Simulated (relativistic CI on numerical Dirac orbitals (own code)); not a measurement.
Radial parameters of Hs XIV

Computed by Dirac-Coulomb-Breit CI, orbitals from a KLI potential per configuration, a model potential for QED, unscaled Slater integrals (own radial code, finite nucleus).

Slater integrals F^k, G^k are unscaled and averaged over j, outside the closed core [Xe] 4f14 5d10; ζ comes from projecting the Hamiltonian with its Breit term on Σ l·s of the shell.

- 5f9 6s2 6p6: F^2(5f,5f) = 139250, F^4(5f,5f) = 93611, F^6(5f,5f) = 69883, ζ(5f) = 11589 cm⁻¹; <r>(5f) = 0.7318, <r^2>(5f) = 0.615 (bohr units).
- 5f11 6s2 6p4: F^2(5f,5f) = 137040, F^4(5f,5f) = 91982, F^6(5f,5f) = 68595, ζ(5f) = 10875, F^2(6p,6p) = 95665, F^2(5f,6p) = 86945, G^2(5f,6p) = 43107, G^4(5f,6p) = 34856, ζ(6p) = 226600 cm⁻¹; <r>(5f) = 0.7433, <r^2>(5f) = 0.635, <r>(6p) = 1.12, <r^2>(6p) = 1.396 (bohr units).
- 5f10 6s2 6p5: F^2(5f,5f) = 138150, F^4(5f,5f) = 92797, F^6(5f,5f) = 69239, ζ(5f) = 11232, F^2(5f,6p) = 87337, G^2(5f,6p) = 42844, G^4(5f,6p) = 34745, ζ(6p) = 230250 cm⁻¹; <r>(5f) = 0.7375, <r^2>(5f) = 0.6249, <r>(6p) = 1.113, <r^2>(6p) = 1.38 (bohr units).

Averages of the first 8 configurations, taken without configuration mixing, which lowers the lowest level and can move excited configurations by several eV; other configurations of the list can lie among them:

```json
{"Configuration": "5f9 6s2 6p6", "Parity": "odd", "States": "2002", "Average energy above the lowest level (eV)": "71.2"}
{"Configuration": "5f11 6s2 6p4", "Parity": "odd", "States": "5460", "Average energy above the lowest level (eV)": "40.5"}
{"Configuration": "5f10 6s2 6p5", "Parity": "odd", "States": "6006", "Average energy above the lowest level (eV)": "54.6"}
{"Configuration": "5f11 6p6", "Parity": "odd", "States": "364", "Average energy above the lowest level (eV)": "181.1"}
{"Configuration": "5f10 6s 6p6", "Parity": "even", "States": "2002", "Average energy above the lowest level (eV)": "125.1"}
{"Configuration": "5f11 6s 6p5", "Parity": "even", "States": "4368", "Average energy above the lowest level (eV)": "108.6"}
{"Configuration": "5f8 6s2 6p6 7s", "Parity": "even", "States": "6006", "Average energy above the lowest level (eV)": "188.0"}
{"Configuration": "5f10 6p6 7s", "Parity": "even", "States": "2002", "Average energy above the lowest level (eV)": "293.2"}
```

Run time: the run behind this needed 2.7 s (wall time) on one thread (processor not recorded).
